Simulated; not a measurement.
Isolated molecules relaxed with PBE0-D4/def2-TZVP; ΔE leaves out vibrations. CBS: MP2 limit from def2 TZ/QZ plus the TZ coupled-cluster correction, frozen cores. This one scheme is used for every species. DFT in def2-TZVPP. Each species was taken in one conformer, which may not be the lowest. Close contacts that the SMILES don't draw, and that count in the energies: Al···F 2.03 Å in `N[SiH](F)[CH2][AlH2]`.

Reaction (formal exchange of groups at a C–Si bond): `N[Si@H](F)C[Si@@H](N)F` + `[AlH3]` → `N[SiH](F)[CH2][AlH2]` + `N[SiH2]F`

```tsv
level	ΔE (kJ/mol)
PBE0-D4	-16.2
ωB97X-V	-15.8
CCSD(T)/def2-TZVPP	-16.3
CCSD/CBS(def2)	-17.2
```

(1) What does CCSD(T)/CBS give? (An estimate is asked.)

Largest T1 diagnostic among the species: 0.011.

Results:

(1) The calculation gave: -18.3 kJ/mol. The listed levels differ from it by 2.1, 2.5, 2.0, 1.1 kJ/mol.

The D4 term adds +9.9 kJ/mol with B3LYP and +5.8 kJ/mol with PBE0; it sums over pairs of atoms, weighted by their polarisabilities, and B3LYP, whose exchange is more repulsive, gets the larger term. In def2-TZVPP, CCSD(T) changes the Hartree–Fock value by −6.3 kJ/mol (the triples alone add −1.2 kJ/mol) and MP2 changes it by −8.2 kJ/mol.

B3LYP here is the variant with VWN-RPA as its local correlation; programs differ in this.

CCSD(T)/CBS has its own doubt, a few kJ/mol and more with outer-core shells, so smaller differences from it don't rank the levels.

Wall times of runs on species here (4 to 15 atoms): PBE0-D4/def2-TZVPP single point (4 runs), 0.35 to 37 s each on 2 to 4 threads, plus one NVIDIA H100 GPU for one of the runs; CCSD(T)/def2-TZVPP single point (4 runs), 0.85 to 51 s each on 2 to 4 threads, plus one NVIDIA H100 GPU for one of the runs. They ran on AMD EPYC 7R13 or AMD EPYC 9R45 (where recorded). Some hosts and some GPUs were shared, and the program was a development build.
